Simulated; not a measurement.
Reactions of `[AlH2][SiH](Cl)[AsH2]`.

Program: an electronic-structure code. Geometries: PBE0-D4/def2-TZVP. ΔE: electronic, gas phase. CBS: MP2 limit from def2 TZ/QZ plus the TZ coupled-cluster correction, frozen cores. This one scheme is used for every species, atoms too. For atomizations the MP2-based limit and the directly extrapolated one differ by several kJ/mol either way, and by 10 to 25 for some Ge, Se and Sn compounds, so smaller differences from it don't rank the levels. DFT in def2-TZVPP. Open shells (•) are unrestricted, without spin–orbit coupling. Spin–orbit coupling would lower the free atoms: a little for Al, Cl, Si. Bonds to As, Ge, Se are less sure, by a few kJ/mol each and by 10 to 20 or more in all where they break to atoms, as the def2 sets lack core-valence functions. Scalar relativity is left out up to krypton. One conformer a species, not always the lowest.

```tsv
reaction	PBE-D4 (kJ/mol)
`[AlH2][SiH](Cl)[AsH2]` + `S[S][GeH3]` → `[GeH3][S]S[AsH2]` + `[AlH2][SiH2]Cl`	14
`[AlH2][SiH](Cl)[AsH2]` + H₂ → `[AlH2][SiH2]Cl` + arsine	28
`[AlH2][SiH](Cl)[AsH2]` + `C[SiH3]` → `C[SiH2][SiH]([AlH2])Cl` + arsine	25
`[AlH2][SiH](Cl)[AsH2]` + SiH₄ → `[AlH2][SiH]([SiH3])Cl` + arsine	24
`[AlH2][SiH](Cl)[AsH2]` → Al• + As• + Cl• + 5 H• + Si•	2317
`[AlH2][SiH](Cl)[AsH2]` + CH₄ → `C[SiH]([AlH2])Cl` + arsine	49
`[AlH2][SiH](Cl)[AsH2]` + `CN[SiH3]` → `CN([SiH3])[AsH2]` + `[AlH2][SiH2]Cl`	77
`[AlH2][SiH](Cl)[AsH2]` + `C[SeH]` → `C[Se][AsH2]` + `[AlH2][SiH2]Cl`	6
`[AlH2][SiH](Cl)[AsH2]` + NH₃ → `N[AsH2]` + `[AlH2][SiH2]Cl`	89
`[AlH2][SiH](Cl)[AsH2]` + CH₃OH → `CO[AsH2]` + `[AlH2][SiH2]Cl`	67
```

Problem. Give the CCSD(T)/CBS values in the same order. (An estimate is asked.)

Solution. The program gave: 16, 20, 32, 31, 2331, 43, 69, 4, 85, 64 kJ/mol.

Largest T1 diagnostic: 0.018, for Al•.

Wall-clock times of runs on species here (2 to 13 atoms): PBE-D4/def2-TZVPP single point (20 runs), 0.1 to 10 s each; PBE0-D4/def2-TZVPP single point (20 runs), 0.05 to 11 s each; PBE0-D4/def2-TZVP relaxation (20 runs), 0.15 s to 3.1 min each; CCSD(T)/def2-TZVPP single point (20 runs), 0.1 s to 22 min each; PBE0-D4/def2-TZVP vibrational analysis (18 runs), 0.15 s to 4.3 min each. They ran on 2 to 4 threads of various AMD EPYC, Arm Neoverse and Intel Xeon processors (where recorded). Some hosts were shared with other jobs. The program was a development build.
